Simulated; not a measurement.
C3H11MoN3O, SMILES `C[O][Mo](=[NH])(=[NH])[N](C)C`. Charge 0, multiplicity 1. Mo: def2 effective core potential. The structure was optimised at the PBE0-D4/def2-TZVP level. It is one conformer, not always the lowest.

```xyz
19

C     2.579   -1.356    0.440
O     1.571   -0.760    1.210
Mo   -0.275   -0.643    0.811
N    -0.772   -2.096    0.000
N    -1.124   -0.322    2.291
N    -0.621    0.825   -0.400
C    -0.696    0.687   -1.836
C    -0.938    2.163    0.045
H     2.847   -0.727   -0.418
H     3.471   -1.483    1.061
H     2.269   -2.339    0.065
H    -1.297   -2.954   -0.092
H    -1.790   -0.534    3.020
H    -1.694    0.968   -2.202
H    -0.496   -0.340   -2.137
H     0.034    1.342   -2.330
H    -0.215    2.886   -0.356
H    -1.937    2.461   -0.302
H    -0.917    2.224    1.132
```

Problem. What is the dipole moment at ωB97M-V/def2-TZVPP? (An estimate is asked.)

Solution. The program gave: 1.61 D, with components (-0.78, -0.03, -1.41) D in this frame, pointing from negative to positive charge.

Problem. And with PBE, r2SCAN, B3LYP? (Estimate.)

Solution. The calculation gave: PBE 1.59 D, r2SCAN 1.64 D, B3LYP 1.64 D.

Problem. Give the Mulliken charges with ωB97M-V, PBE, r2SCAN in def2-TZVPP. (Best estimate.)

Solution. The program gave:
| atom | ωB97M-V | PBE | r2SCAN |
| --- | --- | --- | --- |
| C1 | -0.14 | -0.10 | 0.04 |
| O2 | -0.50 | -0.44 | -0.51 |
| Mo3 | 1.25 | 1.15 | 1.33 |
| N4 | -0.55 | -0.58 | -0.64 |
| N5 | -0.59 | -0.61 | -0.67 |
| N6 | -0.36 | -0.29 | -0.35 |
| C7 | -0.20 | -0.14 | -0.03 |
| C8 | -0.19 | -0.14 | -0.02 |
| H9 | 0.11 | 0.09 | 0.05 |
| H10 | 0.12 | 0.10 | 0.05 |
| H11 | 0.12 | 0.10 | 0.06 |
| H12 | 0.13 | 0.17 | 0.17 |
| H13 | 0.13 | 0.17 | 0.17 |
| H14 | 0.11 | 0.08 | 0.05 |
| H15 | 0.11 | 0.09 | 0.06 |
| H16 | 0.11 | 0.09 | 0.05 |
| H17 | 0.11 | 0.09 | 0.05 |
| H18 | 0.11 | 0.08 | 0.05 |
| H19 | 0.11 | 0.10 | 0.07 |

B3LYP here is the variant with VWN-RPA as its local correlation; programs differ in this.

Wall-clock times of runs on this molecule (19 atoms): PBE0-D4/def2-TZVPP single point, 3.9 s; B97M-V/def2-TZVPP single point, 4.6 s; wB97M-V/def2-TZVPP single point, 8 s; PBE0-D4/def2-TZVP relaxation, 49 s. They ran on one NVIDIA H100 GPU, with 4 threads of AMD EPYC 7R13. The hosts and some GPUs were shared, and the program was a development build.
